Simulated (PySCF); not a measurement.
Ranking problems on computed properties.

Species are written as SMILES; each is one conformer at its optimised geometry, gas phase, non-relativistic unless stated; the electronic structure was computed with PySCF and density fitting.

The conformers computed, where there is a choice (atom-mapped SMILES and torsion angles):
- `[O:1]=[C:2]([OH:3])[C:4]#[C:5][CH2:6][SiH3:7]`: H–O3–C2–O1 0°
- `[CH3:1][CH2:2][C:3]([CH3:4])([CH3:5])[O:6][SiH3:7]`: C1–C2–C3–C4 -60°, C2–C3–O6–Si7 -179°
- `[CH2:1]=[CH:2][O:3][C:4](=[O:5])[CH2:6][CH2:7][CH3:8]`: C1–C2–O3–C4 180°, C2–O3–C4–O5 0°, O3–C4–C6–C7 180°, C4–C6–C7–C8 180°
- `[CH3:1][CH2:2][O:3][Si:4]([CH3:5])([CH3:6])[CH3:7]`: C1–C2–O3–Si4 180°, C2–O3–Si4–C5 -61°
- `[F:1][C@@H:2]1[CH2:3][C@@H:4]1[SiH2:5][N:6][SiH3:7]`: C3–C4–Si5–N6 107°
- `[CH3:1][CH2:2][C+:3]([CH3:4])[CH:5][O:6][CH:7]=[O:8]`: C1–C2–C3–C4 2°, C2–C3–C5–O6 0°, C3–C5–O6–C7 180°, C5–O6–C7–O8 0°
- `[H]/[C:1]=[CH:2]\[C@@H:3]([CH:4]=[O:5])[SH:6](=[O:7])=[O:8]`: C1–C2–C3–C4 146°, C2–C3–C4–O5 47°, C2–C3–S6–O7 50°
- `[F:1][C@@H:2]1[CH2:3][C:4]1[SiH2:5][NH:6][SiH3:7]`: C3–C4–Si5–N6 72°, C4–Si5–N6–Si7 179°

The conformers of `[CH2+][CH]CCCC(=O)O` [charge +1 and doublet state] aren't listed.

Question: Rank by electronic spatial extent ⟨r²⟩ about the centre of nuclear charge, lowest first (PBE0/def2-SVPD at GFN2-xTB geometries).
A. `CCO[Si](C)(C)C`
B. `O=C(O)C#CC[SiH3]`
C. `CCC(C)(C)O[SiH3]`
D. `C=COC(=O)CCC`

Answer: C (1122 bohr²), A (1254 bohr²), B (1489 bohr²), D (1499 bohr²).

Question: Rank by smallest rotational constant, highest first (GFN2-xTB).
A. `CCC(C)(C)O[SiH3]`
B. `F[C@@H]1C[C@@H]1[SiH2][N][SiH3]` [radical]
C. `[H]/[C]=C\[C@@H](C=O)[SH](=O)=O` [radical]
D. `C[C+](CC)[CH]OC=O` [radical]

Answer: A (1.268 GHz), C (1.151 GHz), D (0.823 GHz), B (0.660 GHz).

Give the two extremes of that set in cm⁻¹.

`F[C@@H]1C[C@@H]1[SiH2][N][SiH3]` [doublet state]: 0.0220 cm⁻¹; `CCC(C)(C)O[SiH3]`: 0.0423 cm⁻¹.

Question: Rank by isotropic g value, lowest first (unrestricted B3LYP/pcH-1, mean-field spin–orbit at GFN2-xTB geometries).
A. `[H]/[C]=C\[C@@H](C=O)[SH](=O)=O` [radical]
B. `CC[C+](C)[CH]OC=O` [radical]
C. `F[C@@H]1C[C]1[SiH2]N[SiH3]` [radical]
D. `[CH2+][CH]CCCC(O)=O` [radical]
E. `F[C@@H]1C[C@@H]1[SiH2][N][SiH3]` [radical]
F. `C(#Cc1ccncc1)[CH2]` [radical]

Answer: A (2.00230), C (2.00269), F (2.00288), D (2.00318), B (2.00333), E (2.01124).

Question: Rank by HOMO–LUMO gap, highest first (PBE0/def2-SVPD at GFN2-xTB geometries).
A. `C(=O)(C#CC[SiH3])O`
B. `CCO[Si](C)(C)C`
C. `C=COC(=O)CCC`
D. `CCC(C)(C)O[SiH3]`

Answer: D (8.28 eV), B (8.11 eV), C (6.99 eV), A (6.72 eV).

Question: Rank by dipole moment, highest first (PBE0/def2-SVPD at GFN2-xTB geometries).
A. `CCO[Si](C)(C)C`
B. `O=C(O)C#CC[SiH3]`
C. `CCC(C)(C)O[SiH3]`
D. `C=COC(=O)CCC`

Answer: B (2.87 D), D (1.71 D), C (1.23 D), A (0.93 D).

Timing: 10 timed runs behind this (inputs of 13 to 21 atoms) needed 32 to 96 s of wall time each (median 81 s), on one thread of various Arm Neoverse and Intel Xeon processors. The hosts were shared with other jobs.
